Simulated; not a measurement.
Ideal-gas functions of Cl$_{2}$GeH$_{2}$S (`[SH][GeH]([Cl])[Cl]`) at 800 K and 1 bar, from a frequency run at PBE0-D4/def2-TZVP.

Molar mass 177.6 g/mol, point group C1 (symmetry number 1), electronic degeneracy 1, moments of inertia 235.389, 248.003, 426.682 u Å². Harmonic wavenumbers (cm⁻¹, unscaled): 103, 131, 166, 173, 406, 437, 444, 676, 715, 770, 2184, 2703.

Use S(trans) = R[1.5 ln M + 2.5 ln T − 1.1517]; rotational temperatures θ = 24.2544 K / I; S(rot) = R[ln(√π/σ · √(T³/θAθBθC)) + 1.5]; for each mode x = 1.438777 ν̃/T, S = R[x/(eˣ − 1) − ln(1 − e⁻ˣ)] and H = RT x/(eˣ − 1); 1 cm⁻¹ = 0.0119627 kJ/mol; R = 8.31446 J/(mol·K).

Task: By hand: the entropy, in J/(mol·K).

Result: Translation 194.0. Rotation: θ = 0.103, 0.0978, 0.0568 K, giving 131.6. Vibration, mode by mode: 22.35, 20.35, 18.40, 18.06, 11.11, 10.53, 10.40, 7.18, 6.77, 6.24, 0.82, 0.38, in all 132.6. Electronic 0.0. Sum 458.2 J/(mol·K).

Task: By hand: H − E and G − E in kJ/mol, counted from the electronic energy.

Result: Zero-point energy ½ × 8908 × 0.0119627 = 53.3; thermal vibration 47.1; translation, rotation and pV give 4 RT = 26.6. H − E = 127.0 kJ/mol, and G − E = 127.0 − 800 × 458.2/1000 = -239.6 kJ/mol.

Vibration gives 29 % of the entropy, 42.7 J/(mol·K) of it from the modes under 150 cm⁻¹: soft modes count most, and the harmonic formula is weakest for them. The sum counts one conformer and one mirror image; others add a mixing term.

Wall times of runs on this molecule (6 atoms): PBE0-D4/def2-TZVP relaxation, 20 s; PBE0-D4/def2-TZVP vibrational analysis, 88 s. They ran on one NVIDIA H100 GPU, with 2 threads of AMD EPYC 7R13. The hosts and some GPUs were shared, and the program was a development build.
